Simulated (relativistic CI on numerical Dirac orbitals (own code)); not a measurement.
## Electric-dipole lines of Mc¹¹⁰⁺

Computed by Dirac-Coulomb-Breit CI, orbitals from a KLI potential per configuration, model QED, unscaled Slater integrals (own radial code, finite nucleus).

Configurations in the expansion (outside the closed core 1s2): 2s²2p, 2s2p², 2p³, 2s²3s, 2s²3p, 2s²3d, 2p²3s, 2s2p3s, 2p²3p, 2s²4s, 2p²3d, 2s2p3p, 2s²4p, 2s²4d, 2s²4f, 2s2p3d. Levels of other configurations are missing.

| λ vac (Å) | Lower | Upper | A (s⁻¹) | E lower (eV) | E upper (eV) |
| --- | --- | --- | --- | --- | --- |
| 0.3276 | 2s²2p ²P°1/2 [1] | 2s²3d ²D3/2 [26] | 1.12e+16 | 0.0 | 37849.4 |
| 0.3292 | 2s2p² ⁴P1/2 [2] | 2s2p3d ⁴D°1/2 [34] | 1.43e+16 | 488.7 | 38151.9 |
| 0.3293 | 2s2p² ⁴P1/2 [2] | 2s2p3d ²P°3/2 [33] | 1.27e+16 | 488.7 | 38143.7 |
| 0.3630 | 2s²2p ²P°3/2 [3] | 2s2p3p ²D5/2 [53] | 4.55e+15 | 13344.3 | 47498.5 |
| 0.3639 | 2s²2p ²P°1/2 [1] | 2s2p3p ⁴D3/2 [21] | 4.69e+15 | 0.0 | 34067.9 |
| 0.3694 | 2s²2p ²P°3/2 [3] | 2s²4d ²D5/2 [48] | 3.21e+15 | 13344.3 | 46908.6 |
| 0.4903 | 2s²2p ²P°3/2 [3] | 2s²3d ²D5/2 [36] | 9.76e+15 | 13344.3 | 38630.6 |
| 0.4909 | 2s2p² ⁴P3/2 [4] | 2s2p3d ⁴P°5/2 [38] | 8.71e+15 | 13622.6 | 38876.7 |
| 0.4910 | 2s2p² ²D5/2 [5] | 2s2p3d ²F°7/2 [39] | 9.72e+15 | 13652.8 | 38905.7 |
| 0.4937 | 2p³ ²P°3/2 [8] | 2p²3d ²D5/2 [42] | 9.67e+15 | 14304.3 | 39418.6 |
| 0.4938 | 2s2p² ²P1/2 [7] | 2s2p3d ²P°3/2 [41] | 7.32e+15 | 13824.3 | 38931.6 |
| 0.4938 | 2s2p² ²D3/2 [6] | 2s2p3d ²F°5/2 [40] | 7.71e+15 | 13817.0 | 38923.9 |
| 0.6103 | 2s2p² ²D5/2 [5] | 2s2p3s ⁴P°3/2 [18] | 2.03e+15 | 13652.8 | 33969.3 |
| 0.8912 | 2s2p² ⁴P3/2 [4] | 2p³ ⁴S°3/2 [12] | 1.29e+15 | 13622.6 | 27535.2 |
| 0.8926 | 2s2p² ²D5/2 [5] | 2p³ ²D°5/2 [13] | 1.25e+15 | 13652.8 | 27543.4 |
| 0.8926 | 2s²2p ²P°3/2 [3] | 2s2p² ²P3/2 [11] | 2.65e+15 | 13344.3 | 27234.5 |
| 0.8969 | 2s²2p ²P°1/2 [1] | 2s2p² ²P1/2 [7] | 1.80e+15 | 0.0 | 13824.3 |
| 0.8973 | 2s²2p ²P°1/2 [1] | 2s2p² ²D3/2 [6] | 1.75e+15 | 0.0 | 13817.0 |
| 0.8974 | 2s2p² ⁴P1/2 [2] | 2p³ ²P°3/2 [8] | 1.30e+15 | 488.7 | 14304.3 |
| 0.8986 | 2s2p² ²P3/2 [11] | 2p³ ²P°3/2 [43] | 2.66e+15 | 27234.5 | 41031.8 |
| 0.9032 | 2s2p² ²D3/2 [6] | 2p³ ²D°5/2 [13] | 1.33e+15 | 13817.0 | 27543.4 |
| 0.9043 | 2s2p² ²P1/2 [7] | 2p³ ⁴S°3/2 [12] | 1.08e+15 | 13824.3 | 27535.2 |
| 1.3562 | 2s²3p ²P°3/2 [25] | 2s²4d ²D5/2 [48] | 1.01e+15 | 37766.6 | 46908.6 |
| 1.3666 | 2s²3d ²D3/2 [26] | 2s²4f ²F°5/2 [49] | 2.06e+15 | 37849.4 | 46922.1 |
| 1.4685 | 2s²3d ²D5/2 [36] | 2s²4f ²F°7/2 [50] | 2.04e+15 | 38630.6 | 47073.8 |
| 3.0355 | 2s²3s ²S1/2 [15] | 2s²3p ²P°3/2 [25] | 2.16e+14 | 33682.1 | 37766.6 |
| 3.0361 | 2s2p3s ⁴P°3/2 [18] | 2s2p3p ²D5/2 [28] | 2.16e+14 | 33969.3 | 38053.0 |
| 3.0380 | 2s2p3s ⁴P°1/2 [17] | 2s2p3p ⁴P3/2 [27] | 1.89e+14 | 33943.8 | 38025.0 |
| 3.0567 | 2s2p3p ⁴D3/2 [21] | 2s2p3d ²F°5/2 [32] | 1.55e+14 | 34067.9 | 38124.1 |
| 3.0615 | 2p²3s ⁴P1/2 [23] | 2p²3p ²P°3/2 [35] | 2.06e+14 | 34523.3 | 38573.2 |

Terms are leading LS components. Brackets give the number of a level in order of energy, since labels repeat. The list gives strong lines, with weight on those to low levels, without lines whose two gauges differ by over a factor of 2.5, among the lowest 66 of 132 levels, so that lines to higher ones, which can be the strongest, are missing. Levels whose partners in the same complex of configurations lie outside the list can be far off, and so can their lines. Rates are taken at the computed energies, electric ones in the length gauge.

At this charge energies of transitions that change n are usually good to better than 1 %, and those within a shell (Δn = 0) to a few per cent.

**Question.** From the table, what is the radiative lifetime of 2s²4d ²D5/2?

**Answer.** The listed rates from this level add up to about 4.22e+15 s⁻¹, 98 % of its decay; with all channels τ = 2.32e-16 s.

LS names give the leading component of a level, which can be under half, so a name can repeat, a term be missing and a line seem to break the LS rules.

Cost: the run behind this needed 0.93 s of wall time on one thread (processor not recorded).
